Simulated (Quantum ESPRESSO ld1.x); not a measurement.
U30+, configuration [Kr] 4d10 4f14 5s2 (the NIST ground configuration). All-electron calculation, scalar-relativistic Kohn-Sham, LDA (Slater exchange, Perdew-Zunger correlation), spin-polarised, spherical densities, point nucleus. Program: ld1.x of Quantum ESPRESSO 7.5.

Unscreened Slater integrals over Kohn-Sham orbitals (hartree). They are taken over the spin-up orbitals.

integral,value
"F0(5s,5s)",1.4635
"F0(5s,4f)",1.7507
"G3(5s,4f)",0.20704
"F0(5s,4d)",1.7421
"G2(5s,4d)",0.21057
"F0(5s,4p)",1.7521
"G1(5s,4p)",0.17329
"F0(4f,4f)",2.6584
"F2(4f,4f)",1.3848
"F4(4f,4f)",0.89759
"F6(4f,4f)",0.65467
"F0(4f,4d)",2.5875
"F2(4f,4d)",1.2911
"F4(4f,4d)",0.83812
"G1(4f,4d)",1.3981
"G3(4f,4d)",0.93718
"G5(4f,4d)",0.68029
"F0(4f,4p)",2.6249
"F2(4f,4p)",1.3294
"G2(4f,4p)",1.1056
"G4(4f,4p)",0.79455
"F0(4d,4d)",2.5581
"F2(4d,4d)",1.3057
"F4(4d,4d)",0.88301
"F0(4d,4p)",2.5908
"F2(4d,4p)",1.3311
"G1(4d,4p)",1.6749
"G3(4d,4p)",1.0624
"F0(4p,4p)",2.6302
"F2(4p,4p)",1.3728

Time and hardware: the run behind this needed 0.77 s on one thread (processor not recorded).
